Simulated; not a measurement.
Reactions of C$_{2}$HCl$_{2}$FTi, SMILES `C#[C][Ti]([F])([Cl])[Cl]`.

Program: an electronic-structure code. Geometries: PBE0-D4/def2-TZVP. ΔE: electronic, gas phase. CCSD(T)/CBS adds triple-zeta CCSD(T) − MP2 to the extrapolated MP2 energy (def2 sets, frozen cores). This one scheme is used for every species. DFT in def2-TZVPP. For Se, Ti outer-core shells are correlated without core-valence functions, which leaves a few kJ/mol of doubt a bond. Scalar relativity is left out up to krypton. One conformer a species, not always the lowest. Close contacts that the SMILES don't draw, and that count in the energies: Se···B 2.28 Å in `C#CB[SiH2][SeH]`.

| reaction | PBE-D4 (kJ/mol) | B2PLYP (kJ/mol) | PBE0-D4 (kJ/mol) |
| --- | --- | --- | --- |
| `C#[C][Ti]([F])([Cl])[Cl]` + H₂Se → `[F][Ti]([Cl])([Cl])[SeH]` + `C#C` | -79 | -82 | -78 |
| `C#[C][Ti]([F])([Cl])[Cl]` + HCl → `C#[C][Ti]([Cl])([Cl])[Cl]` + H–F | 20 | 16 | 16 |
| `C#[C][Ti]([F])([Cl])[Cl]` + H₂O → `C#[C][Ti]([OH])([F])[Cl]` + HCl | 21 | 19 | 20 |
| `C#[C][Ti]([F])([Cl])[Cl]` + `SB[SiH2][SeH]` → `[F][Ti]([SH])([Cl])[Cl]` + `C#CB[SiH2][SeH]` | -46 | -28 | -38 |
| `C#[C][Ti]([F])([Cl])[Cl]` + H–F → `[F][Ti]([F])([Cl])[Cl]` + `C#C` | -142 | -143 | -140 |
| `C#[C][Ti]([F])([Cl])[Cl]` + `[OH][Ti]([F])([F])[SeH]` → `[F][Ti]([Cl])([Cl])[SeH]` + `C#[C][Ti]([OH])([F])[F]` | -2 | -6 | -3 |
| `C#[C][Ti]([F])([Cl])[Cl]` + H₂O → `[OH][Ti]([F])([Cl])[Cl]` + `C#C` | -101 | -106 | -103 |
| `C#[C][Ti]([F])([Cl])[Cl]` + HCl → `[F][Ti]([Cl])([Cl])[Cl]` + `C#C` | -121 | -125 | -122 |
| `C#[C][Ti]([F])([Cl])[Cl]` + H–F → `C#[C][Ti]([F])([F])[Cl]` + HCl | -21 | -19 | -18 |
| `C#[C][Ti]([F])([Cl])[Cl]` + H₂S → `[F][Ti]([SH])([Cl])[Cl]` + `C#C` | -70 | -71 | -70 |

Problem. Give the CCSD(T)/CBS values in the same order. (Best estimate.)

Solution. The calculation gave: -81, 8, 20, -24, -130, -7, -100, -121, -11, -69 kJ/mol.

Largest T1 diagnostic: 0.026, for `[F][Ti]([SH])([Cl])[Cl]`, so its coupled-cluster energy is less sure.

Wall times of runs on species here (2 to 10 atoms): PBE-D4/def2-TZVPP single point (19 runs), 0.2 to 4.2 s each on 2 to 4 threads; PBE0-D4/def2-TZVPP single point (19 runs), 0.15 to 6.5 s each on 2 to 4 threads; CCSD(T)/def2-TZVPP single point (19 runs), 0.25 s to 6.3 min each on 2 to 4 threads, plus one NVIDIA H100 GPU for one of the runs; PBE0-D4/def2-TZVP vibrational analysis (18 runs), 0.8 s to 3.7 min each on 2 to 4 threads. They ran on various AMD EPYC, Arm Neoverse and Intel Xeon processors (where recorded). Some hosts and some GPUs were shared, so the times are rough. The program was a development build.
